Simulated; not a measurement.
`C[O][Ge]([F])([Cl])[SeH]` + `[CH3][Zn][F]` → `[F][Zn][CH2][SeH]` + `C[O][GeH]([F])[Cl]`  (formal exchange of groups at the Se–Ge bond)

Gas-phase electronic energies from the program, PBE0-D4/def2-TZVP geometries. CCSD(T)/CBS is the MP2 limit (def2-TZVPP, def2-QZVPP) plus CCSD(T) − MP2 in def2-TZVPP, frozen cores. Functionals use def2-TZVPP. For Ge, Se outer-core shells are correlated without core-valence functions, which leaves a few kJ/mol of doubt a bond. Scalar relativity is left out up to krypton. One conformer a species, not always the lowest.

```tsv
level	ΔE (kJ/mol)
ωB97X-V	118.7
PBE0	120.5
CCSD/def2-TZVPP	116.3
MP2/def2-QZVPP	121.9
```

**Question.** What does CCSD(T)/CBS give? (Estimate.)

**Answer.** The calculation gave: +119.1 kJ/mol. The listed levels differ from it by -0.4, 1.4, -2.8, 2.8 kJ/mol.

Largest T1 diagnostic among the species: 0.016.

In def2-TZVPP, CCSD(T) changes the Hartree–Fock value by +4.4 kJ/mol (the triples alone add +1.1 kJ/mol) and MP2 changes it by +8.4 kJ/mol. The D4 term adds +4.2 kJ/mol with B3LYP and +2.6 kJ/mol with PBE0; it sums over pairs of atoms, weighted by their polarisabilities, and B3LYP, whose exchange is more repulsive, gets the larger term.

B3LYP here is the variant with VWN-RPA as its local correlation; programs differ in this.

CCSD(T)/CBS has its own doubt, a few kJ/mol and more with outer-core shells, so smaller differences from it don't rank the levels.

Wall times of runs on species here (6 to 10 atoms): PBE0-D4/def2-TZVPP single point (4 runs), 0.75 to 4.5 s each on 2 to 4 threads, plus one NVIDIA H100 GPU for one of the runs; PBE0-D4/def2-TZVP vibrational analysis (3 runs), 15 s to 2.7 min each on 4 threads. They ran on various AMD EPYC, Arm Neoverse and Intel Xeon processors (where recorded). Some hosts and some GPUs were shared, so the times are rough. The program was a development build.
